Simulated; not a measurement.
Values are calculated unless marked as measured or tabulated.
Ce III, 56 electrons, occupied as [Xe] 4f2.

Level of theory: Dirac Kohn-Sham, PBE, spin-unpolarised, spherical densities, point nucleus; open shells are shared between the two j in proportion to 2j + 1; speed of light set to 411.108 atomic units (3 times the physical value, a model run) (a radial shooting solver on a logarithmic mesh with Libxc functionals).

Energy parts (eV):
| part | energy |
|---|---|
| total | -233992.75 |
| kinetic | 235582.27 |
| electron-nucleus | -555162.33 |
| Hartree | 91114.34 |
| exchange-correlation | -5527.03 |

Orbitals (lengths in bohr, moments of r in powers of bohr):
orbital      occ.  eigenvalue (eV)      <r^4>
1s1/2           2        -38503.27  2.083e-06
2s1/2           2        -6009.039  0.0003589
2p1/2           2        -5682.782  0.0002306
2p3/2           4        -5637.959  0.0002359
3s1/2           2        -1295.607    0.01419
3p1/2           2        -1154.870    0.01327
3p3/2           4        -1146.127    0.01350
3d3/2           4        -885.7935    0.01030
3d5/2           6        -883.7018    0.01036
4s1/2           2        -264.4712     0.3643
4p1/2           2        -212.0852     0.4305
4p3/2           4        -210.2284     0.4378
4d3/2           4        -119.1073     0.6824
4d5/2           6        -118.7454     0.6864
5s1/2           2         -46.6806      12.48
5p1/2           2         -32.8897      20.99
5p3/2           4         -32.6343      21.39
4f5/2    0.857143         -15.1776      8.567
4f7/2     1.14286         -15.1412      8.623

The highest occupied level is 4f7/2 at -15.141 eV. The density falls to 0.001 e/bohr^3 at r = 3.69 bohr.

Time and hardware: the calculation behind this took 0.2 s (wall time) on one thread of Arm Neoverse N1. The host was shared, so the time is rough.
